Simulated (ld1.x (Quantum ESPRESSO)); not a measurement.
# Building the PAW potential for Cm (PBE, scalar-relativistic).

| Property | Result |
| --- | --- |
| Element | curium |
| Generator | ld1.x (Quantum ESPRESSO) 7.5 |
| Type | PAW |
| Functional | PBE |
| Relativity | scalar-relativistic |
| Frozen core | [Xe] 4f14 |
| Valence charge | 28 |
| Reference configuration | 5d10 5f7 6s2 6p6 6d1 7s2 7p0 |
| Partial waves | 6s (bound): rcut 2.00, rcutus 2.15 bohr; 7s (bound): rcut 2.00, rcutus 2.15 bohr; 6p (bound): rcut 2.20, rcutus 2.60 bohr; 7p (bound, empty): rcut 2.20, rcutus 2.60 bohr; 5d (bound): rcut 1.05, rcutus 1.15 bohr; 6d (bound): rcut 1.05, rcutus 1.15 bohr; 5f (bound): rcut 1.45, rcutus 1.70 bohr; 5f channel at 0.25 Ry: rcut 1.45, rcutus 1.70 bohr |
| Local potential | all-electron potential smoothed inside 1.10 bohr (lloc = -1) |
| Core correction | Bessel-smoothed model core inside 0.55 bohr |
| Augmentation charge | BESSEL, radius 1.00 bohr |

All-electron outer shells of the reference configuration (PBE, scalar-relativistic, ld1.x):

```tsv
shell	level (eV)	outermost node (bohr)	outermost maximum (bohr)
5s	-374.32	0.35	0.58
5p	-247.49	0.38	0.65
5d	-121.04	0.40	0.73
6s	-56.05	0.72	1.23
6p	-25.95	0.82	1.49
5f	-6.80	0.40	0.91
7s	-4.53	1.60	3.23
6d	-2.01	0.98	2.25
7p	-1.11	2.06	4.82
```

Calculated quality:

```json
{
 "Configuration tests": "test run stopped at test 4 of 7 (negative rho)",
 "Lowest eigenvalue of the overlap operator": "-0.36 (p channel); it is negative, so in a basis up to 400 Ry S is not positive definite and the file is unfit for use"
}
```

The ghost test of this file was not conclusive. Its overlap operator is not positive definite in a basis up to 400 Ry (lowest eigenvalue s -0.03, p -0.36, d -0.32), so the file is unfit for use: the generalised eigenproblem breaks down once the basis is large enough, and its test numbers describe a broken file.

Generation and tests took about 7.2 s on one core of a shared server CPU.
